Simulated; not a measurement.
C6H14N2Ni⁺, that is Ni(dadMe)Me2 with one electron fewer, relaxed as a doublet with UKS PBE-D4/def2-SVP, starting from the PBE-D4/def2-SVP geometry of the neutral singlet. Force threshold 0.03 eV/Å.

Start:

```xyz
23

Ni    0.035   -0.309    0.505
N     0.977   -0.158   -1.191
C     2.246   -0.762   -1.541
C     0.459    0.731   -2.012
C    -0.775    1.321   -1.568
N    -1.145    0.988   -0.351
C    -2.415    1.472    0.149
H     2.990   -0.546   -0.747
H     2.638   -0.400   -2.516
H     2.142   -1.866   -1.576
H     0.941    1.014   -2.967
H    -1.373    1.995   -2.210
H    -2.909    2.176   -0.554
H    -3.091    0.611    0.330
H    -2.274    1.967    1.130
C    -0.723   -0.104    2.257
H    -0.820    0.988    2.446
H    -0.159   -0.555    3.097
H    -1.742   -0.554    2.256
C     1.074   -1.778    1.177
H     1.249   -2.487    0.338
H     0.614   -2.340    2.015
H     2.060   -1.402    1.534
```

```tsv
step	energy (eV)	largest force component (eV/Å)	SCF passes
1	-50436.8558	1.273	55
2	-50436.9740	0.734	43
3	-50437.0165	0.251	42
4	-50437.0297	0.285	44
5	-50437.0659	0.473	40
6	-50437.0999	0.590	38
7	-50437.1420	0.283	32
8	-50437.1746	0.230	31
9	-50437.1974	0.163	32
10 (rejected)	-50437.1018	0.711	36
11	-50437.2058	0.040	31
12	-50437.2077	0.036	31
13	-50437.2081	0.059	30
14	-50437.2083	0.017	19
```

Force components are those of the run's own axes.

End:

Cartesian coordinates in Å:
```
Ni -0.219 -0.576 0.412
N 0.993 -0.103 -1.103
C 2.324 -0.629 -1.327
C 0.507 0.850 -1.837
C -0.830 1.344 -1.493
N -1.380 0.821 -0.442
C -2.695 1.226 0.005
H 2.949 -0.427 -0.433
H 2.805 -0.182 -2.220
H 2.273 -1.730 -1.442
H 1.075 1.291 -2.679
H -1.321 2.127 -2.104
H -3.154 1.998 -0.646
H -3.357 0.334 0.043
H -2.624 1.612 1.043
C -0.117 0.206 2.170
H -0.024 1.291 1.975
H 0.678 -0.158 2.842
H -1.122 -0.057 2.570
C 0.701 -2.070 1.117
H 0.555 -2.740 0.233
H 0.203 -2.501 2.006
H 1.780 -1.929 1.314
```

By distances, no bond broke or formed. The bond that changes most is Ni1–N6, from 1.95 to 2.01 Å (atoms count from 1). A close non-bonded pair moves further: H15–H17, from 2.19 to 2.78 Å.

No frequencies were taken in this run, so the end may be a saddle point.

It took 54 s on 4 threads of Intel Xeon 6975P-C on a shared host.
